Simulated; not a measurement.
Results of a calculation; reference values are marked as such.
Th LXIX, configuration [Ar] 3d4. Level of theory: Dirac Kohn-Sham, relativistic LDA (MacDonald-Vosko exchange, VWN5 correlation), spin-unpolarised, spherical densities, finite nucleus; open shells fill j = l - 1/2 first; Fermi nuclear charge, rms radius 5.7848 fm (a radial shooting solver on a logarithmic mesh with Libxc functionals).

Normalised radial functions P(r) = r R(r) (large component), r in bohr:

```
   r/bohr * 2s1/2, o 3p1/2, + 3d3/2 (the largest magnitude, 4.2, reaches the edge; | marks zero, & curves that meet)
0.0009499                             +o     *
 0.001063                             +o     *
 0.001179                             +o      *
 0.001319                             +o      *
 0.001463                             +o       *
 0.001637                             +o       *
 0.001816                             +o        *
 0.002031                             +o         *
 0.002254                             +o         *
 0.002521                             +o          *
 0.002797                             + o         *
 0.003129                             + o          *
 0.003472                             + o          *
 0.003883                             + o           *
 0.004309                             +  o          *
 0.004819                             +  o           *
 0.005348                             +  o           *
 0.005981                             +   o          *
 0.006637                             +   o          *
 0.007423                             +    o        *
 0.008237                             +    o        *
 0.009213                             +     o      *
  0.01022                             +     o    *
  0.01143                             +      o  *
  0.01269                             |+      &
  0.01419                             |+   *   o
  0.01575                             |+ *     o
  0.01761                             *+        o
  0.01954                          *  | +        o
  0.02186                      *      | +        o
  0.02426                  *          |  +       o
  0.02713               *             |  +        o
   0.0301           *                 |   +      o
  0.03367        *                    |    +     o
  0.03736     *                       |     +   o
  0.04179   *                         |      +o
  0.04637  *                          |     o  +
  0.05186  *                          |   o     +
  0.05755   *                         |o          +
  0.06437    *                     o  |            +
  0.07142       *               o     |              +
  0.07989          *        o         |               +
  0.08864             *  o            |                +
  0.09915             o   *           |                 +
     0.11           o        *        |                 +
   0.1231          o            *     |                 +
   0.1365          o              *   |                +
   0.1527           o              *  |               +
   0.1695             o             * |             +
   0.1895                o           *|          +
   0.2103                   o         *        +
   0.2352                      o      *      +
    0.261                        o    *    +
    0.292                          o  *  +
    0.324                           o * +
   0.3624                            o*+
   0.4021                             &
   0.4497                             &
    0.499                             &
```

2s1/2: eigenvalue -25253 eV, 1 radial node at r = 0.0175 bohr, <r> = 0.0584 bohr, 90 % of the charge inside 0.0922 bohr. 3p1/2: eigenvalue -9348.6 eV, 1 radial node at r = 0.0587 bohr, <r> = 0.137 bohr, 90 % of the charge inside 0.206 bohr. 3d3/2: eigenvalue -8088.4 eV, 0 radial nodes, <r> = 0.130 bohr, 90 % of the charge inside 0.199 bohr.

Cost: the run behind this took 0.07 s of wall time on one thread (processor not recorded).
